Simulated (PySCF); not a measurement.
Input for PySCF:
```python
from pyscf import gto, scf, mp

mol = gto.M(
    atom='''
N     0.62299801   -1.54036233    0.08250806
Si    1.73964170   -0.32533015   -0.18897763
N     1.11405294    1.22550422   -0.16891072
Si   -0.60285170    1.73300251    0.00928528
N    -1.49639650    0.25526403   -0.12757313
Si   -1.16019011   -1.39605226    0.27350873
H     0.95028882   -2.49475643    0.13332461
H     3.13092010   -0.59443914   -0.43434845
H     1.74763573    2.00385493   -0.28412092
H    -0.88752388    2.57630217   -1.14445312
H    -0.67403132    2.35717295    1.32784228
H    -2.47003439    0.41044644   -0.34095973
H    -1.73856370   -2.26547213   -0.74299525
H    -1.41567068   -1.73863140    1.67011209
''',
    basis='6-31g',
    charge=1,
    verbose=3,
)

mf = scf.RHF(mol)
mf.kernel()

pt = mp.MP2(mf, frozen=18)
pt.kernel()
print('E(MP2) = %.10f' % pt.e_tot)
```

Task: What does this run give for the SCF-reference HOMO energy, total energy, SCF-reference HOMO-LUMO gap, SCF-reference Mulliken (on the basis functions themselves) charges in atom order, number of basis functions?

Result: 
The SCF-reference HOMO energy is -14.63 eV and the total energy is -1034.933652 Ha. The SCF-reference HOMO-LUMO gap is 11.84 eV, the SCF-reference Mulliken (on the basis functions themselves) charges in atom order is N1 -1.38, Si2 1.65, N3 -1.38, Si4 1.50, N5 -1.43, Si6 1.50, H7 0.43, H8 -0.07, H9 0.43, H10 -0.16, H11 -0.17, H12 0.41, H13 -0.16, H14 -0.17 and the number of basis functions comes out as 82.
